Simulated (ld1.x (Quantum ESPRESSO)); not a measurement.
**Transferability test, PAW potential for cadmium**

ld1.x (Quantum ESPRESSO) 7.5 input, shortened:

```
&input
   title='Cd', zed=48., rel=1, dft='PZ', iswitch=3,
   config='[Kr] 4d10 4f-2 5s1 5p0'
 /
 &inputp
   pseudotype=3, lpaw=.true., tm=.true., lloc=-1, rcloc=1.05,
   nlcc=.true., new_core_ps=.true., rcore=0.55,
   which_augfun='PSQ', rmatch_augfun_nc=.true.
 /
8
4S  1  0   2.00   0.00  1.20  1.30  0.0
5S  2  0   1.00   0.00  1.20  1.30  0.0
4P  2  1   6.00   0.00  1.25  1.45  0.0
5P  3  1   0.00   0.00  1.25  1.45  0.0
4D  3  2  10.00   0.00  0.95  1.10  0.0
4D  3  2   0.00  -0.95  0.95  1.10  0.0
4F  4  3  -2.00   0.05  1.15  1.35  0.0
4F  4  3  -2.00   1.20  1.15  1.35  0.0
 &test
   configts(1)='4s2 4p6 4d10 5s1 5p0'
 /
```

Energies are relative to the spin-unpolarised reference configuration 4s2 4p6 4d10 5s1 5p0; without spin polarisation the order of configurations can differ from experiment. Spin-polarised rows fill each open shell by Hund’s rule, majority spin first.

Its overlap operator is not positive definite in a basis up to 400 Ry (lowest eigenvalue p -0.03), so the file is unfit for use: the generalised eigenproblem breaks down once the basis is large enough, and its test numbers describe a broken file.

| valence configuration | charge | ΔE all-electron (eV) | error AE − PS (meV) |
| --- | --- | --- | --- |
| 4s2 4p6 4d10 5s2 5p0 | 0 | -9.628 | +1.5 |
| 4s2 4p6 4d10 5s0 5p0 | +2 | 17.520 | -2.8 |
| 4s2 4p6 4d9 5s0 5p0 | +3 | 55.776 | -6.0 |
| 4s2 4p5 4d10 5s2 5p0 | +1 | 64.597 | -38 |
| 4s2 4p6 4d8 5s0 5p0 | +4 | 110.054 | -5.9 |
| 4s2 4p6 4d10 5s1.5 5p0 | +0.5 | -5.752 | +0.8 |
| 4s2 4p6 4d9 5s2 5p0 | +1 | 8.518 | +1.3 |
| 4s2 4p6 4d10 5s1 5p0 (spin-polarised) | +1 | -0.189 | +0.1 |
| 4s2 4p6 4d9 5s0 5p0 (spin-polarised) | +3 | 55.600 | -5.8 |

The ghost test of this file was not conclusive.

Run time: the calculation behind this needed 2 s of wall time on one thread (processor not recorded).
